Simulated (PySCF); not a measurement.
Ga(H)(F)2(OH2) (F2GaH3O), SMILES O.[F][GaH][F] (of its parts, which are bonded in the computed structure), neutral, multiplicity 1. Coordinates come from a B3LYP-D3(BJ)/def2-SVP optimisation.

These are B3LYP-D3(BJ)/def2-SVP in PySCF values and carry that method's errors.

Harmonic wavenumbers (cm⁻¹): 96, 172, 203, 315, 332, 538, 569, 629, 660, 669, 709, 1616, 2061, 3703, 3785. Rotational constants (GHz): 5.092, 4.537, 3.322; symmetry number 1.

Task: Work out the zero-point energy and the ideal-gas rigid-rotor harmonic-oscillator thermochemistry at 298.15 K and 1 atm.

Result: ZPE = ½ Σ hcν = ½ × 16057 cm⁻¹ = 22.96 kcal/mol. H − E(el) = 27.57 kcal/mol. Entropy in cal/(mol K): translation 40.42, rotation 25.84, vibration 13.11, total 79.38. G − E(el) = 3.90 kcal/mol. Cp = 22.78 cal/(mol K). Modes under 150 cm⁻¹ make the vibrational entropy uncertain.
